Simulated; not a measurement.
# Pb(CH3)3F in a box, plane waves

DFT PBE, spin-orbit coupling, plane waves, PAW, molecule in a box. The geometry was relaxed with Gaussian bases (TPSS; Pb def2-SVP with ECP60, C def2-SVP, H def2-SVP, F def2-SVP).

```yaml
crystal:
  lattice:
    - [13.42, 0.0, 0.0]
    - [0.0, 13.42, 0.0]
    - [0.0, 0.0, 13.39]
  atoms:
    - { symbol: Pb, position: [0.49807004, 0.50219821, 0.52537341] }
    - { symbol: C, position: [0.58496423, 0.61850969, 0.61204705] }
    - { symbol: H, position: [0.62661997, 0.66370045, 0.55761837] }
    - { symbol: H, position: [0.53109762, 0.66494784, 0.65298058] }
    - { symbol: H, position: [0.63628763, 0.58110432, 0.6641643] }
    - { symbol: C, position: [0.38175782, 0.41530328, 0.61204705] }
    - { symbol: H, position: [0.33656781, 0.37364754, 0.55761837] }
    - { symbol: H, position: [0.41916393, 0.36397988, 0.6641643] }
    - { symbol: H, position: [0.33532042, 0.46917064, 0.65298058] }
    - { symbol: C, position: [0.58487109, 0.41539717, 0.40884391] }
    - { symbol: H, position: [0.55786811, 0.4423994, 0.3360717] }
    - { symbol: H, position: [0.66494784, 0.43089568, 0.41767438] }
    - { symbol: H, position: [0.56937183, 0.33532042, 0.41767438] }
    - { symbol: F, position: [0.40909911, 0.59116915, 0.43466318] }
basis:
  ecutwfc: 420
  ecutrho_ratio: 4
kpoints:
  mp_grid: { grid: [1, 1, 1] }
hamiltonian:
  xc: pbe
scf:
  occupations: { method: gaussian, width: 0.01 }
output:
  forces: true
  eigenvalues: true
  populations: true
  write_density: true
  write_potential: true
  elf: true
  volumetric_format: npy
magnetization:
  noncollinear: true
  spin_orbit: true
```

Command:
```sh
dft run input.yaml --threads 2 --pin off --max-ram 5120MiB --backend cpu --events-out ev --progress --plain --runs-dir out
```
It took 38 s on 2 threads of Intel(R) Xeon(R) Platinum 8175M CPU @ 2.50GHz (Skylake/Cascade Lake) (shared host), peak memory 3.1 GiB.

(1) How does the SCF go?

(2) Which levels lie next to the highest filled one (eV, counted from it)?

(3) What forces are left at this geometry, relaxed with Gaussian bases (eV/Å)?

The highest of the empty levels listed lie near the vacuum level and may be states of the box.

The forces come from the other functional as well as from the basis.

No frequency check is given that shows the relaxed geometry to be a minimum.

Results:

(1) 
```
SCF iter   1: F=—  HF=-13658.767341 eV  |F-HF|=—  |Δ(HF+E_count)|=         —  Δρ=3.01e-2
preconditioner: auto → Resta (q_TF=auto, 1.389 Å⁻¹)  ε∞=1.1  [insulator: Δε(μ)=5.018 eV  Ē_g=14.846 eV  σ=0.010 eV  W_gap=1.00  n_
spin=Noncollinear: Resta preconditioning applied to the charge; magnetization (m_x, m_y, m_z) channels mix plain (no charge-respon
SCF iter   2: F=—  HF=-13650.544811 eV  |F-HF|=—  |Δ(HF+E_count)|=    8.22e0  Δρ=1.37e-2
SCF iter   3: F=—  HF=-13649.410001 eV  |F-HF|=—  |Δ(HF+E_count)|=    1.13e0  Δρ=6.61e-3
...
SCF iter   6: F=—  HF=-13649.205063 eV  |F-HF|=—  |Δ(HF+E_count)|=   3.84e-4  Δρ=1.27e-4
SCF iter   7: F=—  HF=-13649.205092 eV  |F-HF|=—  |Δ(HF+E_count)|=   2.93e-5  Δρ=3.34e-5
SCF iter   8: F=—  HF=-13649.205069 eV  |F-HF|=—  |Δ(HF+E_count)|=   2.27e-5  Δρ=1.21e-5
SCF iter   9: F=—  HF=-13649.205068 eV  |F-HF|=—  |Δ(HF+E_count)|=   1.01e-6  Δρ=3.14e-6
SCF iter  10: F=-13649.205068 eV  HF=-13649.205068 eV  |F-HF|=3.08e-9  |Δ(HF+E_count)|=   9.02e-9  Δρ=1.11e-6
```

(2) Filled: -1.58, -1.58, -1.22, -1.22, -1.11, -1.11, -0.27, -0.27, 0.00, 0.00. Empty: 4.42, 4.42, 5.54, 5.54, 5.94, 5.94, 6.19, 6.19.

(3) 
```
Pb   0.22 -0.22  0.20
C   -0.03  0.04 -0.03
H   -0.12 -0.13  0.14
H    0.13 -0.14 -0.12
H   -0.15  0.06 -0.15
C   -0.04  0.03 -0.03
H    0.13  0.12  0.14
H   -0.06  0.15 -0.15
H    0.14 -0.13 -0.12
C   -0.04  0.04 -0.03
H    0.07 -0.07  0.20
H   -0.22 -0.03  0.00
H    0.03  0.22  0.00
F   -0.04  0.04 -0.03
```
